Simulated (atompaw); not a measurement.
## krypton: PAW (atompaw) pseudisation with PBE, scalar-relativistic reference atom.

krypton, PAW, made with atompaw 4.2.0.5 (PBE, scalar-relativistic). Core [Ne], reference 3s2 3p6 3d10 4s2 4p6. Waves: 3s (bound): rc 0.85 bohr; 4s (bound): rc 0.85 bohr; 3p (bound): rc 0.85 bohr; 4p (bound): rc 0.85 bohr; 3d (bound): rc 0.60 bohr; 3d channel at -5.15 Ry: rc 0.85 bohr. Local part: troulliermartins scheme with l = 3 at 0 Ry, radius 0.65 bohr. Core correction: smooth core density matched at 0.75 bohr. Augmentation charge: gaussian compensation charge, radius 0.85 bohr; PAW radius 0.85 bohr; waves and projectors: custom polynom vanderbiltortho.

All-electron outer shells of the reference configuration (PBE, scalar-relativistic, ld1.x):

```json
{"shell": "2s", "level (eV)": "-1864.47", "outermost node (bohr)": "0.06", "outermost maximum (bohr)": "0.15"}
{"shell": "2p", "level (eV)": "-1648.47", "outermost node (bohr)": "–", "outermost maximum (bohr)": "0.12"}
{"shell": "3s", "level (eV)": "-263.97", "outermost node (bohr)": "0.22", "outermost maximum (bohr)": "0.47"}
{"shell": "3p", "level (eV)": "-195.19", "outermost node (bohr)": "0.20", "outermost maximum (bohr)": "0.46"}
{"shell": "3d", "level (eV)": "-81.40", "outermost node (bohr)": "–", "outermost maximum (bohr)": "0.41"}
{"shell": "4s", "level (eV)": "-23.05", "outermost node (bohr)": "0.64", "outermost maximum (bohr)": "1.34"}
{"shell": "4p", "level (eV)": "-9.25", "outermost node (bohr)": "0.67", "outermost maximum (bohr)": "1.55"}
```

Q: Does this generation succeed?

A: No. atompaw 4.2.0.5 stopped with "atompaw: The overlap operator has at least one negative eigenvalue!": the overlap operator built from these waves and projectors is not positive definite.

Timing: the atompaw run behind this lasted 4 s of wall time on one thread (processor not recorded).
